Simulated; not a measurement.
`CB([SeH])[SeH]` + `C[O][GaH][OH]` → `C[O][GaH][SeH]` + `CB(O)[SeH]`  (redistribution)

Isolated molecules relaxed with PBE0-D4/def2-TZVP; ΔE leaves out vibrations. CCSD(T)/CBS adds triple-zeta CCSD(T) − MP2 to the extrapolated MP2 energy (def2 sets, frozen cores). Functionals use def2-TZVPP. For Ga, Se outer-core shells are correlated without core-valence functions, which leaves a few kJ/mol of doubt a bond. Scalar relativity is left out up to krypton. Each species was taken in one conformer, which may not be the lowest.

`CB([SeH])[SeH]`:

Cartesian coordinates in Å:
```
C -0.338 -0.684 -0.938
B 0.206 0.303 0.147
Se 1.424 1.700 -0.406
Se -0.287 0.183 2.015
H -0.068 -1.714 -0.682
H 0.033 -0.479 -1.944
H -1.432 -0.649 -0.968
H 1.632 2.322 0.910
H -1.172 -0.982 1.865
```

`C[O][GaH][OH]`:

Z-matrix (Å, degrees):
```
C
O 1 1.409
H 1 1.096 2 109.6
H 1 1.096 2 113.1 3 -120.9
H 1 1.095 2 109.6 3 118.3
Ga 2 1.770 1 123.0 3 120.3
O 6 1.786 2 112.7 1 0.1
H 6 1.546 2 121.2 1 -179.9
H 7 0.959 6 114.5 2 179.9
```

`C[O][GaH][SeH]`:

```xyz
9

C    -0.329   -0.919    1.253
O    -0.092   -0.559   -0.084
Ga    0.279    1.109   -0.587
Se    0.609    1.324   -2.865
H    -1.333   -1.347    1.351
H     0.395   -1.678    1.568
H    -0.255   -0.074    1.951
H     0.358    2.258    0.461
H     0.366   -0.114   -3.048
```

`CB(O)[SeH]`:

```xyz
9

C    -0.976    0.703    0.073
B     0.306   -0.200    0.023
O     0.651   -0.935   -1.066
Se    1.477   -0.289    1.584
H    -0.937    1.461   -0.717
H    -1.114    1.223    1.022
H    -1.873    0.102   -0.110
H     0.030   -0.842   -1.794
H     2.438   -1.222    0.984
```

Question: Is it downhill or uphill in electronic energy at CCSD(T)/CBS, and by how much? (An estimate is asked.)

Answer: The calculation gave: Downhill: ΔE = -91.4 kJ/mol.

Question: What do these levels give: PBE-D4, PBE0, SCS-MP2/def2-TZVPP, CCSD(T)/def2-TZVPP, SCS-MP2/def2-QZVPP, HF/CBS(def2)? (Estimate.)

Answer: the program gave: PBE-D4 -94.6, PBE0 -102.0, SCS-MP2/def2-TZVPP -87.1, CCSD(T)/def2-TZVPP -91.3, SCS-MP2/def2-QZVPP -86.8, HF/CBS(def2) -114.1 kJ/mol.

Largest T1 diagnostic among the species: 0.015.

The D4 term adds +4.7 kJ/mol with B3LYP and +2.3 kJ/mol with PBE0; it sums over pairs of atoms, weighted by their polarisabilities, and B3LYP, whose exchange is more repulsive, gets the larger term. In def2-TZVPP, CCSD(T) changes the Hartree–Fock value by +23.9 kJ/mol (the triples alone add +3.5 kJ/mol) and MP2 changes it by +30.4 kJ/mol. From PBE to PBE0 (25 % exact exchange), in def2-TZVPP and without D4, ΔE moves by −4.6 kJ/mol.

B3LYP here is the variant with VWN-RPA as its local correlation; programs differ in this.

Wall-clock times of runs on species here (9 atoms): PBE-D4/def2-TZVPP single point (4 runs), 1.9 to 3.9 s each on 2 to 4 threads; PBE0-D4/def2-TZVPP single point (4 runs), 2.3 to 7 s each on 2 to 4 threads; MP2/def2-QZVPP single point (3 runs), 4.9 to 40 s each on 2 to 4 threads, plus one NVIDIA H100 GPU for one of the runs; PBE0-D4/def2-TZVP relaxation (4 runs), 39 to 66 s each on 2 to 4 threads, plus one NVIDIA H100 GPU for 2 of the runs; CCSD(T)/def2-TZVPP single point (4 runs), 2.4 s to 3.9 min each on 2 to 4 threads, plus one NVIDIA H100 GPU for 2 of the runs; PBE0-D4/def2-TZVP vibrational analysis (3 runs), 97 s to 2.5 min each on 2 to 4 threads, plus one NVIDIA H100 GPU for one of the runs. They ran on AMD EPYC 7R13 or Arm Neoverse V1. The hosts and some GPUs were shared with other jobs. The program was a development build.
